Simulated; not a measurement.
Isolated molecules relaxed with PBE0-D4/def2-TZVP; ΔE leaves out vibrations. CBS: MP2 limit from def2 TZ/QZ plus the TZ coupled-cluster correction, frozen cores. This one scheme is used for every species. Each species was taken in one conformer, which may not be the lowest.

Reaction (formal exchange of groups at a B–Si bond): `C[SiH2]B(O)Cl` + `N[SiH3]` → `N[SiH2]B(O)Cl` + `C[SiH3]`

```json
{"species": "`C[SiH2]B(O)Cl`", "CCSD(T)/CBS(def2) energy (Eh)": "-890.58689"}
{"species": "`N[SiH3]`", "CCSD(T)/CBS(def2) energy (Eh)": "-346.80422"}
{"species": "`N[SiH2]B(O)Cl`", "CCSD(T)/CBS(def2) energy (Eh)": "-906.65247"}
{"species": "`C[SiH3]`", "CCSD(T)/CBS(def2) energy (Eh)": "-330.73916"}
```

Task: Work out ΔE.

Result: ΔE = (-906.65247) + (-330.73916) − (-890.58689) − (-346.80422) = -0.00052 Eh = -1.4 kJ/mol.

Largest T1 diagnostic among the species: 0.013.

Wall-clock times of runs on species here: PBE0-D4/def2-TZVP vibrational analysis (2 runs), 15 to 18 s each. They ran on 4 threads of Arm Neoverse V2. Shared hosts; development build.
